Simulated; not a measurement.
Reactions of H5InSeSi (`[SiH3][InH][SeH]`).

Gas-phase electronic energies from the program, PBE0-D4/def2-TZVP geometries. CBS: MP2 limit from def2 TZ/QZ plus the TZ coupled-cluster correction, frozen cores. This one scheme is used for every species, atoms too. For atomizations the MP2-based limit and the directly extrapolated one differ by several kJ/mol either way, and by 10 to 25 for some Ge, Se and Sn compounds, so smaller differences from it don't rank the levels. DFT in def2-TZVPP. No spin–orbit coupling; open shells (•) take unrestricted orbitals. Spin–orbit coupling would lower the free atoms: a little for Si; clearly for Se; strongly for In. def2 core potentials past Kr. Bonds to Ge, In, Mg, Se are less sure, by a few kJ/mol each and by 10 to 20 or more in all where they break to atoms, as the def2 sets lack core-valence functions. Scalar relativity is left out up to krypton. Each species was taken in one conformer, which may not be the lowest.

| reaction | B2PLYP (kJ/mol) | PBE-D4 (kJ/mol) | ωB97M-V (kJ/mol) | r2SCAN-D4 (kJ/mol) |
| --- | --- | --- | --- | --- |
| `[SiH3][InH][SeH]` + `OPO` → `OP(O)[SeH]` + `[SiH3][InH2]` | 103 | 86 | 96 | 91 |
| `[SiH3][InH][SeH]` + H₂ → `[SiH3][InH2]` + H₂Se | 108 | 111 | 103 | 113 |
| `[SiH3][InH][SeH]` + `CBCl` → `CB(Cl)[SeH]` + `[SiH3][InH2]` | 61 | 50 | 54 | 54 |
| `[SiH3][InH][SeH]` + `C=[CH][GeH3]` → `C=[C]([GeH3])[SeH]` + `[SiH3][InH2]` | 165 | 154 | 160 | 161 |
| `[SiH3][InH][SeH]` → 5 H• + In• + Se• + Si• | 1937 | 1956 | 1978 | 1988 |
| `[SiH3][InH][SeH]` + H–F → `[F][InH][SiH3]` + H₂Se | 39 | 42 | 40 | 39 |
| `[SiH3][InH][SeH]` + H–F → `[F][InH][SeH]` + SiH₄ | -43 | -28 | -39 | -39 |
| `[SiH3][InH][SeH]` + `C[SiH3]` → `[SiH3][CH2][InH][SiH3]` + H₂Se | 141 | 136 | 135 | 141 |
| `[SiH3][InH][SeH]` + H₂ → `[SeH][InH2]` + SiH₄ | 9 | 24 | 9 | 17 |
| `[SiH3][InH][SeH]` + `[OH][Mg][SH]` → `[SiH3][O][Mg][SH]` + `[SeH][InH2]` | -89 | -65 | -87 | -83 |

Question: Give the CCSD(T)/CBS values in the same order. (Estimate.)

Answer: the program gave: 106, 115, 59, 165, 2001, 50, -33, 134, 17, -86 kJ/mol.

Largest T1 diagnostic: 0.016, for `[F][InH][SiH3]`.

Wall-clock times of runs on species here (2 to 13 atoms): PBE-D4/def2-TZVPP single point (19 runs), 0.1 to 3 s each; PBE0-D4/def2-TZVPP single point (19 runs), 0.05 to 4 s each; B97M-V/def2-TZVPP single point (18 runs), 0.15 to 12 s each; wB97M-V/def2-TZVPP single point (19 runs), 0.15 to 15 s each; PBE0-D4/def2-TZVP relaxation (19 runs), 0.15 s to 3.2 min each; PBE0-D4/def2-TZVP vibrational analysis (18 runs), 0.15 s to 3.1 min each. They ran on 2 to 4 threads of various AMD EPYC, Arm Neoverse and Intel Xeon processors (where recorded). Some hosts were shared, and the program was a development build.
